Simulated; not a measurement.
Values are calculated unless marked as measured or tabulated.
Md80+, 21 electrons, occupied as [Ar] 3d3.

Level of theory: scalar-relativistic Kohn-Sham, Wu-Cohen GGA, spin-unpolarised, spherical densities, point nucleus (a radial shooting solver on a logarithmic mesh with Libxc functionals).

Energy parts (eV):
total: -757521.52
kinetic: 980314.28
electron-nucleus: -1803948.68
Hartree: 74140.07
exchange-correlation: -8027.19

Orbitals (lengths in bohr, moments of r in powers of bohr):
orbital	occ.	eigenvalue (eV)	<r>
1s	2	-153645.7	0.01176
2s	2	-35258.82	0.04913
2p	6	-29503.40	0.04715
3s	2	-13512.82	0.1227
3p	6	-11893.06	0.1272
3d	3	-10867.97	0.1146
4s	0	-6977.944	0.2352
4p	0	-6343.301	0.2465

The highest occupied level is 3d at -10868.0 eV. Summed over all electrons, <r^2> = 0.2150 bohr^2, which gives a Langevin (diamagnetic) susceptibility term of -0.17 x 10^-6 cm^3/mol. The density falls to 0.001 e/bohr^3 at r = 0.43 bohr.

The calculation behind this took 0.12 s on one thread (processor not recorded).
